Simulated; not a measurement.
Values are calculated unless marked as measured or tabulated.
Charge is removed step by step from the 7p3/2 level of Ts, starting from [Rn] 5f14 6d10 7s2 7p(1/2: 2, 3/2: 3). Code: a radial shooting solver on a logarithmic mesh with Libxc functionals. Model: Dirac Kohn-Sham, PBE, spin-unpolarised, spherical densities, finite nucleus; Fermi nuclear charge, rms radius 6.13 fm (estimated from 0.836 A^(1/3) + 0.57 fm).

removed (e)	E - E(0) (eV)	eigenvalue (eV)	E minus straight line (eV)
0	0.000	-4.551	0.000
0.1	0.486	-5.169	-0.293
0.2	1.034	-5.797	-0.523
0.3	1.646	-6.437	-0.690
0.4	2.322	-7.086	-0.792
0.5	3.063	-7.746	-0.829
0.6	3.871	-8.415	-0.800
0.7	4.747	-9.093	-0.703
0.8	5.690	-9.780	-0.538
0.9	6.703	-10.475	-0.304
1	7.786	-11.178	0.000

Removing the whole electron costs 7.786 eV by Delta-SCF, against 4.551 eV from minus the eigenvalue at the starting occupation. Slater's transition state (half an electron removed) gives 7.746 eV. Integrating minus the eigenvalue over the occupation (Janak's theorem) gives 7.786 eV. The mean slope of the eigenvalue, de/dn, is 6.63 eV per electron.

Timing: 11 timed runs behind this needed 0.19 to 0.2 s of wall time each (median 0.2 s), on one thread (processor not recorded).
